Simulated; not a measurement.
Dispersion coefficients C6 (hartree bohr^6) between ground-configuration atoms and ions, from the Casimir-Polder integral (3/pi) of alpha_A(iw) alpha_B(iw). Method: scalar-relativistic Kohn-Sham, exchange-only LDA, spin-polarised, spherical densities, finite nucleus; open shells are filled with parallel spins first (spin-orbit coupling, left out, can overturn this in heavy ions); Fermi nuclear charge, rms radius of each element as measured or else 0.836 A^(1/3) + 0.57 fm; computed with a radial shooting solver on a logarithmic mesh with Libxc functionals. Response by self-consistent Sternheimer equations with the Hartree and adiabatic exchange-only LDA kernel, the relativistic mass of each level held fixed and spin-orbit coupling left out. For heavy and open-shell atoms this level of theory can miss by tens of per cent.

C6     Sb+     Sn     Zr    Ta+
Sb+  216.4
Sn   391.7  764.1
Zr   556.9   1141   1759
Ta+  276.2  520.9  761.9  360.8

Static polarisabilities (bohr^3): Sb+ ([Kr] 4d10 5s2 5p2) 26.05, Sn ([Kr] 4d10 5s2 5p2) 68.85, Zr ([Kr] 4d2 5s2) 126.8, Ta+ ([Xe] 4f14 5d3 6s1) 41.59. The combination rule 2 Ca Cb / ((alpha_b/alpha_a) Ca + (alpha_a/alpha_b) Cb) gives 384.1 for Sn-Sb+, against 391.7 from the integral.

Timing: 4 timed runs behind this needed 2.5 to 8.4 s of wall time each, on one thread (processor not recorded).
